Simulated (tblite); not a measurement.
Compound: CH9Ge3N.
Cartesian coordinates in Å at the GFN2-xTB level; atoms count from 1:
```
atom  x, y, z in Å
N1    -0.5627   -2.6169    0.7456
C2    -0.9317   -1.7769   -0.1034
Ge3   -0.0518   -0.0581   -0.6245
Ge4   -1.5375    1.7762   -0.1837
Ge5    2.1632    0.1135    0.2908
H6     0.3121   -2.3968    1.2289
H7    -1.8647   -2.0066   -0.6173
H8     0.0676   -0.1533   -2.1447
H9    -2.9770    1.3528   -0.1814
H10   -1.4579    2.8963   -1.1784
H11   -1.3170    2.4207    1.1542
H12    2.5212   -1.0054    1.2299
H13    2.3861    1.3551    1.1033
H14    3.2493    0.0989   -0.7416
```

Level: GFN2-xTB in tblite, geometry and Hessian alike; calculated harmonic values, unscaled, isolated species. Errors from tens to a few hundred cm⁻¹ against measured bands are possible. Modes of hydrogen on germanium can be 10 to 20 % off. One conformer, not necessarily the lowest. The optimisation stopped once no atom felt more than 0.01 eV/Å.

Lowest wavenumbers of the output (negative numbers stand for imaginary wavenumbers):
```
mode    cm-1
  1     -29.8
  2      19.9
  3      37.0
  4      53.9
  5      77.6
  6      95.0
  7     210.4
  8     266.3
  9     303.8
 10     355.0
 11     373.7
 12     392.6
 13     405.6
 14     489.6
 15     561.0
```

Task: Is this structure a minimum?

Result: Not by this Hessian. 1 mode is imaginary beyond 20i (30i cm⁻¹), so at this level the point lies at or near a first-order saddle. The curvature is small, so loose convergence or finite differences may be the whole cause.

Task: Which atoms move in the imaginary mode?

Result: 30i: H12 (Ge–H hydrogen) 31 %, H14 (Ge–H hydrogen) 30 %, H13 (Ge–H hydrogen) 30 %. These are shares of the mass-weighted motion.

Task: What is the remedy?

Result: Step along that mode in both directions, optimise again with tighter thresholds and repeat the frequencies. The zero-point energy of this point (50.1 kcal/mol) counts the 35 real modes alone, and thermal corrections from it aren't those of a minimum.

Run time: the GFN2-xTB harmonic vibrations run behind this (14 atoms in its input) took 0.8 s on one thread of Arm Neoverse N1, with a peak memory of 0.18 GiB. The host was shared with other jobs.
